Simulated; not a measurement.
Reactions of CH5B2Cl, SMILES `BCBCl`.

Isolated molecules relaxed with PBE0-D4/def2-TZVP; ΔE leaves out vibrations. CCSD(T)/CBS adds triple-zeta CCSD(T) − MP2 to the extrapolated MP2 energy (def2 sets, frozen cores). This one scheme is used for every species. Triplets are unrestricted, without spin–orbit coupling. def2 core potentials past Kr. For Se, Te outer-core shells are correlated without core-valence functions, which leaves a few kJ/mol of doubt a bond. Scalar relativity is left out up to krypton. Each species was taken in one conformer, which may not be the lowest.

Q: Order these by ΔE at CCSD(T)/CBS, lowest first. (Estimate.)
A. `BCBCl` + `OCS` → `SCOBCl` + `BC`
B. `BCBCl` + `C[SeH]` → `C[Se]BCl` + `BC`
C. `BCBCl` → `BBCl` + `[CH2]` (triplet)
D. `BCBCl` + `C=C(S)Cl` → `BSC(=C)Cl` + `CBCl`
E. `BCBCl` + NH₃ → `NCBCl` + BH₃
F. `BCBCl` + H₂Te → `ClB[TeH]` + `BC`

A: A (-124.1 kJ/mol), D (-84.6 kJ/mol), B (-61.4 kJ/mol), F (-41.4 kJ/mol), E (+111.5 kJ/mol), C (+517.7 kJ/mol).

Largest T1 diagnostic: 0.014, for `ClB[TeH]`.

Wall times of runs on species here: PBE0-D4/def2-TZVP vibrational analysis (15 runs), 1.5 s to 2 min each. They ran on 2 to 4 threads of various AMD EPYC, Arm Neoverse and Intel Xeon processors (where recorded). Some shared hosts; development build.
